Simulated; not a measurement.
Consider the redistribution: `BN[SiH2]C=C` + `[SiH3]C=[Se]` → `BN[SiH2][SiH3]` + `C=CC=[Se]`.

Computed with an electronic-structure code on PBE0-D4/def2-TZVP structures; ΔE is electronic, products minus reactants. CCSD(T)/CBS adds triple-zeta CCSD(T) − MP2 to the extrapolated MP2 energy (def2 sets, frozen cores). Functionals use def2-TZVPP. For Se outer-core shells are correlated without core-valence functions, which leaves a few kJ/mol of doubt a bond. Scalar relativity is left out up to krypton. Each species was taken in one conformer, which may not be the lowest.

`BN[SiH2]C=C`:

Cartesian coordinates in Å:
```
B -0.446 -1.690 1.999
N -0.501 -1.195 0.693
Si 0.700 -0.220 -0.119
C 0.001 1.421 -0.631
C -0.046 1.810 -1.902
H 0.515 -1.449 2.672
H -1.357 -2.342 2.426
H -1.333 -1.414 0.160
H 1.160 -0.897 -1.362
H 1.820 -0.072 0.841
H -0.386 2.098 0.131
H 0.324 1.177 -2.704
H -0.450 2.773 -2.203
```

`[SiH3]C=[Se]`:

Cartesian coordinates in Å:
```
Si -0.424 -0.687 0.070
C 0.434 0.967 -0.103
Se 2.176 1.174 -0.102
H -1.292 -0.904 -1.119
H -1.298 -0.648 1.275
H 0.583 -1.765 0.189
H -0.180 1.863 -0.209
```

`BN[SiH2][SiH3]`:

Z-matrix (Å, degrees):
```
Si
N 1 1.751
Si 1 2.344 2 111.0
H 1 1.490 2 109.6 3 120.2
H 1 1.483 2 107.1 3 -121.4
B 2 1.399 1 126.8 3 114.5
H 2 1.011 1 116.5 3 -63.9
H 3 1.488 1 110.6 2 -63.2
H 3 1.488 1 110.5 2 176.0
H 3 1.490 1 109.9 2 56.4
H 6 1.198 2 119.0 1 1.3
H 6 1.198 2 119.6 1 -178.7
```

`C=CC=[Se]`:

```xyz
8

C     0.288   -0.935   -0.785
C    -0.173    0.272   -0.442
C    -0.213    0.796    0.906
Se    0.315    0.010    2.395
H     0.673   -1.614   -0.032
H     0.287   -1.261   -1.817
H    -0.553    0.933   -1.216
H    -0.623    1.800    0.992
```

CCSD(T)/CBS gives +0.10 eV.

Task: Another level gave -0.15 eV. Which?
A. ωB97X-V/def2-TZVPP
B. BLYP/def2-TZVPP
C. LDA (SPW92)/def2-TZVPP
D. PBE/def2-TZVPP

Result: D. PBE -0.15, ωB97X-V 0.06, BLYP -0.04, LDA (SPW92) -0.20 eV.

Largest T1 diagnostic among the species: 0.018.

In def2-TZVPP, CCSD(T) changes the Hartree–Fock value by −0.09 eV (the triples alone add −0.04 eV) and MP2 changes it by −0.03 eV. Leaving LDA and LC-ωPBE aside and taking each functional with its dispersion term where it has one, the values, not all of them listed here, spread over 0.29 eV, from PBE-D4 to ωB97M-V. LDA lies −0.05 eV from PBE without D4.

CCSD(T)/CBS has its own doubt, a few kJ/mol and more with outer-core shells, so smaller differences from it don't rank the levels.

Wall-clock times of runs on species here (7 to 13 atoms): PBE-D4/def2-TZVPP single point (4 runs), 1.9 to 4.5 s each; LC-wPBE/def2-TZVPP single point (4 runs), 2.4 to 4.6 s each; B97M-V/def2-TZVPP single point (4 runs), 5.5 to 17 s each; wB97M-V/def2-TZVPP single point (4 runs), 10 to 20 s each; PBE0-D4/def2-TZVP relaxation (4 runs), 13 to 43 s each; PBE0-D4/def2-TZVP vibrational analysis (4 runs), 1.8 to 5 min each. They ran on 2 to 4 threads of various Arm Neoverse and Intel Xeon processors (where recorded). Some hosts were shared, and the program was a development build.
